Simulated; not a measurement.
Reactions of C₂H₉AlGe, SMILES `[AlH2][CH2][CH2][GeH3]`.

Gas-phase electronic energies from the program, PBE0-D4/def2-TZVP geometries. CCSD(T)/CBS is the MP2 limit (def2-TZVPP, def2-QZVPP) plus CCSD(T) − MP2 in def2-TZVPP, frozen cores. This one scheme is used for every species. For Ge outer-core shells are correlated without core-valence functions, which leaves a few kJ/mol of doubt a bond. Scalar relativity is left out up to krypton. Each species was taken in one conformer, which may not be the lowest.

| reaction | HF/CBS(def2) (kcal/mol) | MP2/CBS(def2) (kcal/mol) | CCSD(T)/CBS(def2) (kcal/mol) |
| --- | --- | --- | --- |
| `[AlH2][CH2][CH2][GeH3]` + `C=NBF` → `C=[N][GeH3]` + `FBC[CH2][AlH2]` | 15.8 | 15.8 | 16.0 |
| `[AlH2][CH2][CH2][GeH3]` + `CB(C)CN` → `C[B](C)[GeH3]` + `NCC[CH2][AlH2]` | 7.6 | 6.5 | 5.5 |
| `[AlH2][CH2][CH2][GeH3]` + `N=CO` → `N=[C](O)[GeH3]` + `C[CH2][AlH2]` | 0.5 | 1.3 | 0.9 |
| `[AlH2][CH2][CH2][GeH3]` + `NBN` → `N[B](N)[AlH2]` + `C[CH2][GeH3]` | 5.7 | 6.5 | 5.0 |
| `[AlH2][CH2][CH2][GeH3]` + `BO` → `BO[CH2][GeH3]` + `[CH3][AlH2]` | 7.2 | 11.7 | 10.1 |
| `[AlH2][CH2][CH2][GeH3]` + `OPO` → `O[P](O)[GeH3]` + `C[CH2][AlH2]` | -3.6 | -3.5 | -4.3 |
| `[AlH2][CH2][CH2][GeH3]` + `CCNC` → `CC[N](C)[AlH2]` + `C[CH2][GeH3]` | -24.2 | -26.6 | -25.9 |
| `[AlH2][CH2][CH2][GeH3]` + NH₃ → `NC[CH2][GeH3]` + `[AlH3]` | 10.8 | 16.2 | 15.1 |

Largest T1 diagnostic: 0.014, for `N=CO`.

Wall-clock times of runs on species here (4 to 15 atoms): PBE0-D4/def2-TZVPP single point (23 runs), 0.35 to 4.5 s each; PBE0-D4/def2-TZVP vibrational analysis (17 runs), 6 s to 3.2 min each. They ran on 2 to 4 threads of various AMD EPYC, Arm Neoverse and Intel Xeon processors (where recorded). Some hosts were shared, so the times are rough. The program was a development build.
